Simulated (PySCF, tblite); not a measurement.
Compound: C₇H₁₃BSe.
Atom-mapped SMILES: `[BH2:1][C@@:2]12[CH2:3][CH2:4][CH2:5][Se:6][CH2:7][C@@H:8]1[CH2:9]2` (hydrogens: H10, H11 on B1; H12, H13 on C3; H14, H15 on C4; H16, H17 on C5; H18, H19 on C7; H20 on C8; H21, H22 on C9)

Jobs on this species (22 atoms, 94 electrons) with PySCF (density fitting) and tblite. Hardware of each: an Arm Neoverse N1 with one thread, no GPU (shared host). Other jobs ran on the host; a repeat could differ by tens of per cent or more.

```tsv
level and settings	work	basis functions	SCF cycles	wall time
GFN2-xTB	Hessian by finite differences	–	–	–
PBE0/pcSseg-1	shieldings, ring-centre shieldings, charges and field gradients	242	12	2.2 min
GFN2-xTB	L-BFGS relaxation	–	–	–
```

Q: Fill in the missing figures.

A: 
